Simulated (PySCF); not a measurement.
**How methods differ on the excitation energy of Ac²⁺**

Ac²⁺ [Rn] 7s1 (2S) → Ac²⁺ [Rn] 5f1 (2F), as a difference of total energies. Calculation: PySCF 2.14, in cc-pVDZ-X2C; the spin-free X2C one-electron Hamiltonian (Gaussian nucleus). Correlated levels: valence: [Xe] 4f14 5d10 frozen. The calculations carry no spin-orbit coupling.

```csv
method,excitation energy (eV)
UHF,4.110
MP2 (valence),3.818
SCS-MP2 (valence),3.783
CCSD (valence),3.761
CCSD(T) (valence),3.755
```

Question: How much does correlation contribute at CCSD(T) (valence)?

Answer: 3.755 − (4.110) = -0.355 eV, measured against UHF.

A first-order spin-orbit estimate (lowest level to lowest level, LS coupling) adds -0.237 eV.

The basis was made for the ground configuration and has no added diffuse functions, so the excitation energy can come out too high.
